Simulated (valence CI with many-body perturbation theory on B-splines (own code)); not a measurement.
**Missing levels of Lv LXXVI**

Calculated by configuration interaction combined with many-body perturbation theory (CI+MBPT): five valence electrons over a frozen Dirac-Fock core [Kr], a basis of 7 s, 7 p, 8 d, 6 f, 4 g, 1 h functions for each j, with the one-electron correlation potential Σ1, the two-electron term Σ2, the three-electron term Σ3, Breit, model QED; selected CI, second order for the rest, scaled by the run's own slope (own B-spline code, finite nucleus).

No measured spectrum was set against this ion. As an estimate, large intervals hold to a few tenths of a per cent, small ones and those within an open d or f shell to about a per cent. Excitations out of the core, of the other parity, are not computed and may begin above about 269 eV (a cautious bound); beyond it only levels of the ground parity were kept, without lifetimes. The start configuration was taken from a lighter ion of the sequence.

| Level | E (cm⁻¹) |
| --- | --- |
| (4d3/2^4 4d5/2) J=5/2 | 0 |
| (4d3/2^3 4d5/2^2) J=5/2 [a] | 1427500 |
| (4d3/2^3 4d5/2^2) J=7/2 [a] | ? |
| (4d3/2^3 4d5/2^2) J=11/2 | ? |
| (4d3/2^3 4d5/2^2) J=3/2 [a] | 1504300 |
| (4d3/2^3 4d5/2^2) J=9/2 | 1536000 |
| (4d3/2^3 4d5/2^2) J=5/2 [b] | ? |
| (4d3/2^3 4d5/2^2) J=7/2 [b] | 1583100 |
| (4d3/2^3 4d5/2^2) J=1/2 | 1594800 |
| (4d3/2^3 4d5/2^2) J=3/2 [b] | 1701500 |
| (4d3/2^2 4d5/2^3) J=5/2 [a] | ? |
| (4d3/2^2 4d5/2^3) J=7/2 [a] | 2966500 |
| (4d3/2^2 4d5/2^3) J=11/2 | 2971300 |
| (4d3/2^2 4d5/2^3) J=9/2 [a] | 2981500 |
| (4d3/2^2 4d5/2^3) J=13/2 | 3004200 |
| (4d3/2^2 4d5/2^3) J=1/2 [a] | ? |
| (4d3/2^2 4d5/2^3) J=3/2 [a] | 3020700 |
| (4d3/2^2 4d5/2^3) J=5/2 [b] | ? |
| (4d3/2^2 4d5/2^3) J=9/2 [b] | 3058600 |
| (4d3/2^2 4d5/2^3) J=7/2 [b] | 3071600 |

Levels are named by their leading jj configuration (3d3/2^4 stands for four electrons in 3d with j = 3/2), which in mixed levels can hold well under half, so a name can repeat and another be missing. Letters in brackets count levels of one name in rising energy.

Q: The levels stand in rising order. What does the calculation give for the missing energies?

A: (4d3/2^3 4d5/2^2) J=7/2 [a] 1491600; (4d3/2^3 4d5/2^2) J=11/2 1502700; (4d3/2^3 4d5/2^2) J=5/2 [b] 1561200; (4d3/2^2 4d5/2^3) J=5/2 [a] 2910900; (4d3/2^2 4d5/2^3) J=1/2 [a] 3010400; (4d3/2^2 4d5/2^3) J=5/2 [b] 3024400.

Cost: the calculation behind this took 2.4 min (wall time) on one thread of Intel Xeon at 2.3 GHz. The host was shared, so the time is rough.
